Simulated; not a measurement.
Reactions of `BC[SiH2]SC`.

Gas-phase electronic energies from the program, PBE0-D4/def2-TZVP geometries. CCSD(T)/CBS adds triple-zeta CCSD(T) − MP2 to the extrapolated MP2 energy (def2 sets, frozen cores). This one scheme is used for every species. DFT in def2-TZVPP. Elements past krypton have def2 core potentials. For In, Mg outer-core shells are correlated without core-valence functions, which leaves a few kJ/mol of doubt a bond. Scalar relativity is left out up to krypton. One conformer a species, not always the lowest. Close contacts that the SMILES don't draw, and that count in the energies: S···B 2.10 Å in `BC[SiH2]SC`.

```
                                                              reaction  r2SCAN-D4 (kJ/mol)  MP2/CBS(def2) (kJ/mol)  ωB97X-V (kJ/mol)  HF/CBS(def2) (kJ/mol)
           `BC[SiH2]SC` + `[F][Mg][SH]` → `BC[SiH2]F` + `C[S][Mg][SH]`                  -1                       2                -9                    -85
                              `BC[SiH2]SC` + H₂O → `BC[SiH2]O` + CH₃SH                 -21                     -14               -32                   -106
`BC[SiH2]SC` + `[OH][In]([F])[SH]` → `C[O][In]([F])[SH]` + `BC[SiH2]S`                  59                      68                49                    -13
       `BC[SiH2]SC` + `C[CH2][Zn][Cl]` → `BC[SiH2]CC` + `C[S][Zn][Cl]`                 -25                     -25               -35                   -103
                  `BC[SiH2]SC` + `[SiH3]S` → `BC[SiH2]S[SiH3]` + CH₃SH                   1                      -2                -6                    -44
         `BC[SiH2]SC` + `CO[SiH](S)Cl` → `BC[SiH2]S` + `CO[SiH](Cl)SC`                   7                       6                -1                    -54
```

Problem. Give the CCSD(T)/CBS values in the same order. (Estimate.)

Solution. The program gave: -10, -26, 53, -36, -6, -1 kJ/mol.

Largest T1 diagnostic: 0.016, for `C[O][In]([F])[SH]`.

Wall-clock times of runs on species here (3 to 16 atoms): PBE0-D4/def2-TZVPP single point (17 runs), 0.2 to 6.5 s each on 2 to 4 threads, plus one NVIDIA H100 GPU for one of the runs; PBE0-D4/def2-TZVP vibrational analysis (12 runs), 0.8 s to 3.4 min each on 2 to 4 threads, plus one NVIDIA H100 GPU for one of the runs. They ran on various AMD EPYC, Arm Neoverse and Intel Xeon processors (where recorded). Some hosts and some GPUs were shared with other jobs. The program was a development build.
